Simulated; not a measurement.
Species: Fr LVI. Configuration: [Ar] 3d10 4s2 4p2.

Method: scalar-relativistic Kohn-Sham, PBEsol, spin-polarised, spherical densities, finite nucleus; open shells are filled with parallel spins first (spin-orbit coupling, left out, can overturn this in heavy ions); Fermi nuclear charge, rms radius 5.6951 fm; computed with a radial shooting solver on a logarithmic mesh with Libxc functionals.

Energy parts (hartree):
total: -21855.0346
kinetic: 25467.8807
electron-nucleus: -50819.1149
Hartree: 3795.0610
exchange-correlation: -298.8615

Orbitals (lengths in bohr, moments of r in powers of bohr; <r^-3> diverges for s and p1/2):
1s up: occ. 1; eigenvalue (hartree) -3837.453; <r^2> 0.0003058; <r^4> 2.626e-07; <r> 0.01481
1s down: occ. 1; eigenvalue (hartree) -3837.349; <r^2> 0.0003058; <r^4> 2.626e-07; <r> 0.01481
2s up: occ. 1; eigenvalue (hartree) -795.0221; <r^2> 0.004586; <r^4> 0.00003662; <r> 0.06214
2s down: occ. 1; eigenvalue (hartree) -794.9628; <r^2> 0.004586; <r^4> 0.00003662; <r> 0.06214
2p up: occ. 3; eigenvalue (hartree) -690.2706; <r^2> 0.003986; <r^-3> 37720; <r^4> 0.00003157; <r> 0.05707
2p down: occ. 3; eigenvalue (hartree) -690.1839; <r^2> 0.003987; <r^-3> 37720; <r^4> 0.00003157; <r> 0.05707
3s up: occ. 1; eigenvalue (hartree) -276.5648; <r^2> 0.02850; <r^4> 0.001211; <r> 0.1579
3s down: occ. 1; eigenvalue (hartree) -276.4715; <r^2> 0.02848; <r^4> 0.001209; <r> 0.1579
3p up: occ. 3; eigenvalue (hartree) -246.7507; <r^2> 0.02962; <r^-3> 9349; <r^4> 0.001353; <r> 0.1600
3p down: occ. 3; eigenvalue (hartree) -246.6445; <r^2> 0.02960; <r^-3> 9351; <r^4> 0.001350; <r> 0.1599
3d up: occ. 5; eigenvalue (hartree) -219.7525; <r^2> 0.02421; <r^-3> 1096; <r^4> 0.0009976; <r> 0.1443
3d down: occ. 5; eigenvalue (hartree) -219.6554; <r^2> 0.02419; <r^-3> 1097; <r^4> 0.0009945; <r> 0.1443
4s up: occ. 1; eigenvalue (hartree) -135.1041; <r^2> 0.1098; <r^4> 0.01665; <r> 0.3124
4s down: occ. 1; eigenvalue (hartree) -134.5899; <r^2> 0.1097; <r^4> 0.01666; <r> 0.3123
4p up: occ. 2; eigenvalue (hartree) -123.8503; <r^2> 0.1184; <r^-3> 3274; <r^4> 0.01960; <r> 0.3234
4p down: occ. 0; eigenvalue (hartree) -123.3337; <r^2> 0.1184; <r^-3> 3278; <r^4> 0.01964; <r> 0.3234

The highest occupied level is 4p up at -3370.1 eV. The density falls to 0.001 e/bohr^3 at r = 0.80 bohr. The electron density at the nucleus is 4.462e+06 e/bohr^3 (large components only). The spin density at the nucleus is -109.03 e/bohr^3 (1s -70.34, 2s 17.69, 3s -1.88, 4s -54.50).

The run behind this took 0.18 s of wall time on one thread (processor not recorded).
